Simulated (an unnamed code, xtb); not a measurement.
One start, two levels: C4H11Ge (intended: SMILES CC(C)[CH][GeH3]), torsions set: C1-C2-C4-Ge5 = 0 deg, C1-C2-C3-H10 = 0 deg.

```xyz
16

C      0.8422    -1.1714    -0.1362
C      0.7475     0.2927     0.3542
C      0.5124     0.3312     1.8717
C     -0.3474     1.0119    -0.3421
Ge    -1.4853     0.2407    -1.6625
H      0.7709    -1.8640     0.6990
H      0.0403    -1.3976    -0.8348
H      1.7864    -1.3434    -0.6433
H      1.6947     0.8024     0.1485
H      0.4637    -0.6800     2.2707
H     -0.4266     0.8353     2.0940
H      1.3199     0.8660     2.3641
H     -0.4730     2.0494    -0.0636
H     -2.0891     1.2983    -2.5276
H     -2.6268    -0.5436    -1.0765
H     -0.7297    -0.7280    -2.5152
```
Charge 0, spin multiplicity 2.

With GFN2-xTB (xtb 6.7.1) the first stationary point (minimum) lies 9.83 kcal/mol below the start; the intended bonds are there; point group C1.

Q: What does B3LYP (VWN5)/def2-TZVP, unrestricted in the unnamed code give from the same start?

A: The same connectivity: the first stationary point (minimum) lies 13.8 kcal/mol below the start; the intended bonds are there; point group C1.
Distances (Å): C1–C2 1.534, C1–H6 1.092, C1–H7 1.093, C1–H8 1.092, C2–C3 1.538, C2–C4 1.499, C2–H9 1.104, C3–H10 1.093, C3–H11 1.092, C3–H12 1.093, C4–Ge5 1.938, C4–H13 1.087, Ge5–H14 1.540, Ge5–H15 1.544 (the first ones only); angles (°): C2–C1–H6 110.7, C2–C1–H7 110.9, C2–C1–H8 111.7, H6–C1–H7 107.9, H6–C1–H8 107.5, H7–C1–H8 108.0, C1–C2–C3 111.0, C1–C2–C4 113.8, C1–C2–H9 106.9, C3–C2–C4 111.3, C3–C2–H9 106.6, C4–C2–H9 106.8, C2–C3–H10 110.7, C2–C3–H11 111.2 (the first ones only). GFN2-xTB: This xTB method has no spin polarisation; the multiplicity only sets the occupations.
B3LYP (VWN5): Another start of this set ends 0.62 kcal/mol lower at this level (same bonds; that end against this one: another conformation, C–C–C–Ge torsions 117/120° against 24/150°; C1, close to Cs).
B3LYP (VWN5): <S²> = 0.75. Bonds are judged by distance (1.2 times the sum of covalent radii, 1.32 for bridging hydrogen, 1.5 where pieces are held stiffly; atoms across a flat four-ring of two O, N, S or halogen bridges, and doubly bridged s-block atoms, are not joined).
